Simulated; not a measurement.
Values are calculated unless marked as measured or tabulated.
All-electron atom: the lead ion Pb+ in [Hg] 6p1.

Code: a radial shooting solver on a logarithmic mesh with Libxc functionals. Model: scalar-relativistic Kohn-Sham, BLYP, spin-polarised, spherical densities, finite nucleus; open shells are filled with parallel spins first (spin-orbit coupling, left out, can overturn this in heavy ions); Fermi nuclear charge, rms radius 5.5012 fm.

Energy parts (hartree):
| part | energy |
|---|---|
| total | -20876.8885 |
| kinetic | 23579.9670 |
| electron-nucleus | -52085.6854 |
| Hartree | 8015.9881 |
| exchange-correlation | -387.1582 |

Orbitals (lengths in bohr, moments of r in powers of bohr; <r^-3> diverges for s and p1/2; r(90%) holds 90 % of the orbital's charge):
orbital  occ.  eigenvalue (hartree)   <1/r>  <r^-3>  r(90%)
1s up       1             -3237.241   101.3       -  0.0294
1s down     1             -3237.241   101.3       -  0.0294
2s up       1             -579.3044   23.79       -   0.105
2s down     1             -579.3042   23.79       -   0.105
2p up       3             -497.1853   20.91   29560   0.100
2p down     3             -497.1851   20.91   29560   0.100
3s up       1             -139.2692   8.817       -   0.256
3s down     1             -139.2690   8.817       -   0.256
3p up       3             -115.7097   7.980    6857   0.264
3p down     3             -115.7095   7.980    6857   0.264
3d up       5             -91.61555   7.489   832.9   0.248
3d down     5             -91.61531   7.489   832.9   0.248
4s up       1             -31.73270   3.798       -   0.551
4s down     1             -31.73229   3.798       -   0.551
4p up       3             -24.00804   3.414    1686   0.594
4p down     3             -24.00760   3.414    1686   0.594
4d up       5             -15.04975   3.069   181.1   0.641
4d down     5             -15.04925   3.069   181.1   0.641
5s up       1              -5.57103   1.598       -    1.22
5s down     1              -5.56988   1.598       -    1.22
4f up       7              -5.15872   2.675   36.71   0.721
4f down     7              -5.15814   2.675   36.71   0.721
5p up       3              -3.42958   1.366   313.8    1.41
5p down     3              -3.42842   1.366   313.8    1.41
5d up       5              -1.05315   1.008   21.16    1.98
5d down     5              -1.04903   1.011   21.29    1.97
6s up       1              -0.71202  0.5655       -    3.29
6s down     1              -0.69383  0.5686       -    3.28
6p up       1              -0.37119  0.4165   25.24    4.46
6p down     0              -0.35135  0.4135   24.98    4.54
7s up       0              -0.16535  0.2162       -    8.44

The highest occupied level is 6p up at -10.101 eV. For comparison, the ionisation energy in NIST's Atomic Spectra Database is 15.032 eV (measured). In exact Kohn-Sham theory the highest level is minus the ionisation energy, but local and semilocal functionals leave it too shallow, through self-interaction and a potential that decays too fast; potentials with the right tail come closer. Spin moment in Bohr magnetons: 1. Summed over all electrons, <r^2> = 57.27 bohr^2, which gives a Langevin (diamagnetic) susceptibility term of -45.4 x 10^-6 cm^3/mol. The electron density at the nucleus is 2.957e+06 e/bohr^3 (large components only).

The run behind this took 0.24 s (wall time) on one thread (processor not recorded).
